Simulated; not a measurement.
Es V, configuration [Rn] 5f9.

Calculated with a radial shooting solver on a logarithmic mesh with Libxc functionals: scalar-relativistic Kohn-Sham, PBE, spin-polarised, spherical densities, finite nucleus; open shells are filled with parallel spins first (spin-orbit coupling, left out, can overturn this in heavy ions); Fermi nuclear charge, rms radius 5.85 fm (estimated from 0.836 A^(1/3) + 0.57 fm).

Energy parts (eV):
part                       energy
total                  -919512.30
kinetic                1117407.71
electron-nucleus      -2356475.02
Hartree                 334208.54
exchange-correlation    -14653.53

Orbitals (lengths in bohr, moments of r in powers of bohr; <r^-3> diverges for s and p1/2):
| orbital | occ. | eigenvalue (eV) | <r^2> | <r> | <r^-3> | <1/r> |
|---|---|---|---|---|---|---|
| 1s down | 1 | -139035.1 | 0.0002114 | 0.01220 | - | 140.8 |
| 1s up | 1 | -139035.1 | 0.0002114 | 0.01220 | - | 140.8 |
| 2s up | 1 | -26796.24 | 0.003125 | 0.05115 | - | 33.25 |
| 2s down | 1 | -26796.21 | 0.003125 | 0.05115 | - | 33.25 |
| 2p up | 3 | -21651.23 | 0.002917 | 0.04873 | 65330 | 26.56 |
| 2p down | 3 | -21651.21 | 0.002917 | 0.04873 | 65330 | 26.56 |
| 3s up | 1 | -6957.480 | 0.02005 | 0.1322 | - | 12.16 |
| 3s down | 1 | -6956.735 | 0.02005 | 0.1322 | - | 12.16 |
| 3p up | 3 | -5552.919 | 0.02219 | 0.1382 | 16310 | 10.31 |
| 3p down | 3 | -5552.127 | 0.02219 | 0.1382 | 16320 | 10.31 |
| 3d up | 5 | -4467.749 | 0.01861 | 0.1262 | 1685 | 9.473 |
| 3d down | 5 | -4467.123 | 0.01860 | 0.1262 | 1686 | 9.474 |
| 4s up | 1 | -1881.095 | 0.09106 | 0.2841 | - | 5.332 |
| 4s down | 1 | -1880.627 | 0.09107 | 0.2841 | - | 5.331 |
| 4p up | 3 | -1423.525 | 0.1086 | 0.3093 | 4460 | 4.594 |
| 4p down | 3 | -1423.141 | 0.1085 | 0.3093 | 4459 | 4.593 |
| 4d up | 5 | -1010.233 | 0.1174 | 0.3197 | 426.1 | 4.144 |
| 4d down | 5 | -1009.800 | 0.1174 | 0.3197 | 426.0 | 4.144 |
| 4f up | 7 | -589.7640 | 0.1117 | 0.3100 | 98.03 | 3.806 |
| 4f down | 7 | -589.0599 | 0.1116 | 0.3099 | 98.01 | 3.806 |
| 5s up | 1 | -467.9069 | 0.3734 | 0.5781 | - | 2.460 |
| 5s down | 1 | -465.6679 | 0.3721 | 0.5771 | - | 2.466 |
| 5p up | 3 | -321.7801 | 0.4805 | 0.6545 | 1141 | 2.096 |
| 5p down | 3 | -318.9247 | 0.4787 | 0.6532 | 1149 | 2.102 |
| 5d up | 5 | -180.8712 | 0.6459 | 0.7547 | 91.80 | 1.763 |
| 5d down | 5 | -177.5715 | 0.6444 | 0.7535 | 92.45 | 1.768 |
| 6s up | 1 | -103.7242 | 1.720 | 1.242 | - | 1.071 |
| 6s down | 1 | -100.9398 | 1.746 | 1.251 | - | 1.061 |
| 6p up | 3 | -67.4073 | 2.582 | 1.520 | 198.5 | 0.8518 |
| 6p down | 3 | -65.4397 | 2.645 | 1.538 | 190.6 | 0.8391 |
| 5f up | 7 | -51.6586 | 1.296 | 1.044 | 11.89 | 1.255 |
| 5f down | 2 | -48.4544 | 1.341 | 1.059 | 11.71 | 1.243 |

The highest occupied level is 5f down at -48.454 eV. The density falls to 0.001 e/bohr^3 at r = 3.19 bohr. For comparison, the ionisation energy in NIST's Atomic Spectra Database is 54 eV (theoretical). In exact Kohn-Sham theory the highest level is minus the ionisation energy, but local and semilocal functionals leave it too shallow, through self-interaction and a potential that decays too fast; potentials with the right tail come closer. Spin moment in Bohr magnetons: 5. Summed over all electrons, <r^2> = 44.93 bohr^2, which gives a Langevin (diamagnetic) susceptibility term of -35.6 x 10^-6 cm^3/mol.

Timing: the run behind this needed 0.43 s on one thread (processor not recorded).
